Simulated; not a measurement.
Neutral erbium, configuration [Xe] 4f12 6s2 (the NIST ground configuration). Method: scalar-relativistic Kohn-Sham, revPBE, spin-polarised, spherical densities, point nucleus; open shells are filled with parallel spins first (spin-orbit coupling, left out, can overturn this in heavy ions); computed with a radial shooting solver on a logarithmic mesh with Libxc functionals.

Unscreened Slater integrals over Kohn-Sham orbitals (cm^-1). They are taken over the spin-up orbitals.

| integral | value |
|---|---|
| F0(6s,6s) | 49251 |
| F0(6s,4f) | 64599 |
| G3(6s,4f) | 2007.6 |
| F0(6s,5p) | 62300 |
| G1(6s,5p) | 4131.0 |
| F0(4f,4f) | 254370 |
| F2(4f,4f) | 117330 |
| F4(4f,4f) | 72977 |
| F6(4f,4f) | 52330 |
| F0(4f,5p) | 159120 |
| F2(4f,5p) | 53799 |
| G2(4f,5p) | 29263 |
| G4(4f,5p) | 22096 |
| F0(5p,5p) | 132810 |
| F2(5p,5p) | 71070 |

Derived for the open shells (J is the average intra-shell exchange parameter used in DFT+U). 4f: F4/F2 = 0.622, F6/F2 = 0.446, J = (286 F2 + 195 F4 + 250 F6)/6435 = 9459 cm^-1.

Time and hardware: the calculation behind this took 0.64 s on one thread (processor not recorded).
